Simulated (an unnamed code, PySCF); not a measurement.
**Hg(NCO)2 in two programs**

Hg(NCO)2 (singlet), relaxed with PySCF 2.14.0, RKS r2SCAN, Hg def2-SVP with ECP60, N def2-SVP, C def2-SVP, O def2-SVP; non-relativistic Hamiltonian with scalar-relativistic core potentials where named; density fitting; no spin-orbit coupling:

```xyz
7

Hg    0.0000    0.0000    0.0000
N    -0.0208   -0.5954    1.8786
C    -0.0029   -0.0829    2.9797
O     0.0107    0.3068    4.0877
N     0.0208    0.5954   -1.8786
C     0.0029    0.0829   -2.9797
O    -0.0107   -0.3068   -4.0877
```

There the HOMO–LUMO gap is 4.66 eV. 

The same geometry by the unnamed code (PBE, PAW, a periodic box with 9 Å of vacuum):

| spin-orbit coupling | gap (eV) | largest force component (eV/Å) |
| --- | --- | --- |
| without | 4.17 | 0.45 |

What does the run with spin-orbit coupling give?

gap (eV): 4.19, largest force component (eV/Å): 0.44. It took 18 s on 2 threads of Arm Neoverse V2, with other jobs on the host, peak memory 2.1 GiB.

The spin-orbit runs use fully relativistic datasets of their own, so changes of a few hundredths of an eV needn't come from the coupling.

No frequency check is given that shows the relaxed geometry to be a minimum.

The two programs differ in functional, so their gaps don't test each other.
